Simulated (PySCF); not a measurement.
Fm⁷¹⁺ (fermium, charge +71) across methods

[Ar] 3d10 4s1, 2S determinant. All numbers are calculated (PySCF 2.14, the spin-free X2C one-electron Hamiltonian (Gaussian nucleus), in an even-tempered Gaussian basis (17 s from 13 bohr⁻², ratio 2.5; 14 p from 17 bohr⁻², ratio 2.5; 7 d from 30 bohr⁻², ratio 2.5; 4 f from 73 bohr⁻², ratio 2.7; 4 g from 110 bohr⁻², ratio 2.7)).

```tsv
method	E (hartree)	mean ε 3d α (eV)	mean ε 3d β (eV)	mean ε 4s α (eV)	Σ⟨r²⟩ (bohr²)	⟨S²⟩
M06-L	-29945.98	-9112.5	-9109.9	-5817.1	0.4232	0.750
PBE	-29948.33	-9099.8	-9097.5	-5821.7	0.4234	0.750
PBE0	-29947.30	-9126.6	-9124.3	-5829.3	0.4234	0.750
LDA	-29927.62	-9098.5	-9096.3	-5820.8	0.4237	0.750
r2SCAN	-29947.46	-9110.5	-9107.5	-5818.8	0.4234	0.750
UHF	-29942.55021	-9204.9	-9202.4	-5851.2	0.4234	0.750
PW91	-29950.12	-9100.5	-9098.2	-5822.5	0.4234	0.750
```

Spin-orbit coupling, which splits the p, d and f shells strongly at this Z, is absent.
